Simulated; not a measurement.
Consider the ligand exchange at the Sn–O bond: `C#C[O][SnH2][NH2]` + HBr → `[NH2][SnH2][Br]` + `C#CO`.

Calculated with an electronic-structure code (gas phase, PBE0-D4/def2-TZVP geometries, no zero-point term in ΔE). CCSD(T)/CBS is the MP2 limit (def2-TZVPP, def2-QZVPP) plus CCSD(T) − MP2 in def2-TZVPP, frozen cores. This one scheme is used for every species. DFT in def2-TZVPP. B3LYP here is the variant with VWN-RPA as its local correlation; programs differ in this. Elements past krypton have def2 core potentials. For Br, Sn outer-core shells are correlated without core-valence functions, which leaves a few kJ/mol of doubt a bond. Scalar relativity is left out up to krypton. One conformer a species, not always the lowest.

`C#C[O][SnH2][NH2]`:

```xyz
10

C     0.966    0.072    2.360
C     0.226   -0.537    1.630
O    -0.558   -1.169    0.838
Sn   -1.111   -0.157   -0.837
N     0.532    0.511   -1.756
H     1.610    0.569    3.042
H    -1.871   -1.372   -1.737
H    -2.020    1.150   -0.255
H     1.148   -0.217   -2.093
H     1.078    1.150   -1.192
```

HBr:

```xyz
2

Br    0.525    0.386   -0.282
H    -0.525   -0.386    0.282
```

`[NH2][SnH2][Br]`:

Z-matrix (Å, degrees):
```
Sn
Br 1 2.486
N 1 2.004 2 106.9
H 1 1.701 2 105.7 3 -118.0
H 1 1.701 2 105.7 3 117.9
H 3 1.009 1 116.2 2 -113.9
H 3 1.009 1 116.2 2 114.5
```

`C#CO`:

```xyz
5

C    -0.256   -0.743   -0.788
C     0.045   -0.068    0.155
O     0.382    0.600    1.220
H    -0.524   -1.336   -1.628
H     0.354    1.547    1.041
```

CCSD(T)/CBS gives -46.3 kJ/mol.

Task: Another level gave -53.2 kJ/mol. Which?
A. HF/def2-TZVPP
B. B3LYP/def2-TZVPP
C. PBE0/def2-TZVPP
D. MP2/def2-TZVPP

Result: C. PBE0 -53.2, B3LYP -46.9, MP2/def2-TZVPP -39.8, HF/def2-TZVPP -60.6 kJ/mol.

Largest T1 diagnostic among the species: 0.014.

The D4 term adds +3.7 kJ/mol with B3LYP and +2.3 kJ/mol with PBE0; it sums over pairs of atoms, weighted by their polarisabilities, and B3LYP, whose exchange is more repulsive, gets the larger term. In def2-TZVPP, CCSD(T) changes the Hartree–Fock value by +21.5 kJ/mol (the triples alone add +4.1 kJ/mol) and MP2 changes it by +20.8 kJ/mol.

CCSD(T)/CBS has its own doubt, a few kJ/mol and more with outer-core shells, so smaller differences from it don't rank the levels.

Wall-clock times of runs on species here (2 to 10 atoms): PBE0-D4/def2-TZVPP single point (4 runs), 0.45 to 3.4 s each; PBE0-D4/def2-TZVP vibrational analysis (3 runs), 3.5 s to 1.7 min each; MP2/def2-QZVPP single point (2 runs), 16 to 23 s each; CCSD(T)/def2-QZVPP single point (2 runs), 6.5 to 33 s each; PBE0-D4/def2-TZVP relaxation (4 runs), 2.5 to 95 s each; CCSD(T)/def2-TZVPP single point (4 runs), 0.89 s to 4.7 min each. They ran on 2 to 4 threads of various AMD EPYC, Arm Neoverse and Intel Xeon processors. The hosts were shared, so the times are rough. The program was a development build.
